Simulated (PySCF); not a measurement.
Geometry (Å), X unknown:
```tsv
atom	x	y	z
X1	-0.02	0.00	0.00
C2	0.01	-0.01	2.17
C3	0.04	-0.02	3.40
H4	0.08	-0.03	4.48
C5	2.02	-0.01	-0.73
C6	3.18	-0.02	-1.14
H7	4.19	-0.03	-1.49
C8	-1.04	1.78	-0.71
C9	-1.60	2.80	-1.11
H10	-2.09	3.69	-1.46
C11	-1.04	-1.77	-0.73
C12	-1.60	-2.78	-1.15
H13	-2.09	-3.67	-1.52
```

Total charge 0, multiplicity 1, PBE0-D3(BJ)/def2-SVP geometry.

GIAO shieldings of the other atoms, PBE0, x2c-TZVPall-2c with free s on X and pcSseg-1 elsewhere, two-component X2C with screened spin–orbit coupling, gas phase (PySCF).

```csv
atoms,spin-free (ppm),with spin–orbit (ppm)
C2/C5/C8/C11,34.8,22.3
C3/C6/C9/C12,100.2,98.9
H4/H7/H10/H13,29.31,29.28
```

The difference holds spin–orbit coupling.

Problem. What is X, and roughly what is its own shielding with spin–orbit coupling?

Solution. X is zirconium (Zr); σ = 896 ppm at X1. The compound is Zr(CCH)4, C$_{8}$H$_{4}$Zr.

Time and hardware: of two timed runs behind this (inputs of 13 atoms), the shorter took 2.7 min of wall time and the longer 12 min, on one thread of Arm Neoverse N1. The hosts were shared with other jobs, which can slow a run.
